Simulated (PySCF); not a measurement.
Labels have come off several samples. The candidates:

A. `C#Cc1nn(C)nc1C`
B. `FC(F)(F)c1cn[nH]n1`
C. SMILES CC(=O)[C@H](C#N)OC(F)(F)F
D. SMILES CC/C(C(=O)Cl)=C(\C)OC

Spectrum 1. $^{1}$H NMR (500 MHz, computed): δ 4.90 (s, 1H), 2.67 (s, 3H). $^{13}$C{$^{1}$H} NMR (computed): δ 202.3 (C), 130.3 (C), 116.5 (C), 73.1 (CH), 27.8 (CH3).

Spectrum 2. $^{1}$H NMR (500 MHz, computed): δ 4.17 (s, 3H), 3.01 (s, 1H), 2.55 (s, 3H). $^{13}$C{$^{1}$H} NMR (computed): δ 155.3 (C), 133.9 (C), 92.9 (CH), 79.1 (C), 41.4 (CH3), 13.1 (CH3).

Spectrum 3. $^{1}$H NMR (500 MHz, computed): δ 3.94 (s, 3H), 2.61 (q, 2H), 2.14 (s, 3H), 1.10 (t, 3H). $^{13}$C{$^{1}$H} NMR (computed): δ 177.7 (C), 169.2 (C), 115.9 (C), 55.5 (CH3), 28.6 (CH2), 17.6 (CH3), 16.2 (CH3).

Spectrum 4. $^{1}$H NMR (500 MHz, computed): δ 11.29 (br s, 1H), 8.07 (m, 1H). $^{13}$C{$^{1}$H} NMR (computed): δ 145.9 (C), 138.2 (CH), 130.7 (C).

[PySCF 2.14.0 with density-fitted response routines: PBE0/pcSseg-1 with gauge-including orbitals; geometry: GFN2-xTB; isolated molecule; fast rotation and ring inversion assumed for equivalent nuclei; a single conformation; relativity neglected]

References, each an isolated molecule treated in the same way: $^{1}$H (31.72 ppm), $^{13}$C (186.93 ppm) against TMS. Splittings of carbon signals by F and P are missing where no couplings were computed. Where no couplings were computed, multiplicities follow the n + 1 count of equivalent neighbours, and m marks all less simple cases (inequivalent or close neighbours, rings, F or P nearby). Shifts are as computed. Against solution values, carbons near 30 ppm lie about +3 ppm off and those near 130 ppm about +5 ppm; carbons on Cl a further +6 ppm. Of 1211 compounds with measured shifts, 218 miss one by over three times the rms of a fit or turn the order of signals round; such compounds aren't used in these exercises. Carbons bonded to Cl come out too deshielded. OH and NH positions are gas-phase values without hydrogen bonding to other molecules.

Problem. Match each spectrum to its structure.

Solution. 1–C, 2–A, 3–D, 4–B.

- Spectrum 1 (C): 5 $^{13}$C signals; δC 202.3 is a ketone carbonyl carbon; δC 130.3 is a CF3 carbon.
- Spectrum 2 (A): 6 $^{13}$C signals; δC 92.9 is a terminal alkyne carbon; δC 79.1 is an alkyne carbon.
- Spectrum 3 (D): 7 $^{13}$C signals; δC 177.7 is an alkene carbon bearing oxygen; δC 55.5 is a methyl carbon bonded to O.
- Spectrum 4 (B): 3 $^{13}$C signals; δC 130.7 is a CF3 carbon; δH 11.29 is the hydrogen on a pyrrole-type ring nitrogen.

Timing: 4 timed runs behind this (PBE0/pcSseg-1 NMR shielding; inputs of 11 to 21 atoms) took 12 s to 3.1 min of wall time each, on one thread (processor not recorded).
